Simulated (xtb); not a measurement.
C₆H₁₃Te, charge +1, singlet, geometry from GFN2-xTB (a state made from the parent by changing its charge). Base run: GFN1-xTB (xtb).

The xtb input:
```
$ xtb mol.xyz --gfn 1 --chrg 1 --uhf 0 --json

# file mol.xyz
20

C      1.65639927    -0.53950769    -1.06783427
C      2.01394217    -0.05564950     0.26002479
C      2.10320136    -0.95431061     1.44412771
Te     0.00312691     0.71160316    -0.37816026
C     -1.28741786    -0.94130866     0.39620253
C     -2.38415573    -1.20052357    -0.62075328
C     -1.82321391    -0.55754762     1.76256507
H      2.15713763    -0.11494546    -1.92805634
H      1.38223245    -1.58180518    -1.17568321
H      2.67604522     0.80429317     0.29694005
H      1.42988114    -1.80531822     1.38046159
H      1.92974543    -0.41480070     2.37335472
H      3.12339219    -1.34075194     1.48592398
H     -0.61999619    -1.80549726     0.46508670
H     -2.98865258    -2.04043820    -0.28176385
H     -1.97539430    -1.45265812    -1.59918386
H     -3.04175095    -0.33888692    -0.72362284
H     -1.02017358    -0.36512794     2.47316404
H     -2.42666138    -1.37731673     2.14916644
H     -2.46093639     0.32297557     1.70255057
```

Each row names what was changed in the base input (with any setting that the change needs).

```tsv
change	ΔE vs base (kcal/mol)	SCF cycles
base	0.000	11
charge = 2; multiplicity = 2	450.6	15
charge = 1; multiplicity = 3	101.8	16
charge = 2; multiplicity = 4	557.0	22
charge = 1; multiplicity = 5	217.5	15
charge = 0; multiplicity = 2	-223.1	15
charge = 3; multiplicity = 1	1018.9	21
```

All states are at the same geometry, so the differences are vertical. In GFN-xTB differences between charges lack an empirical shift and aren't ionisation energies, and spin states lack spin polarisation.
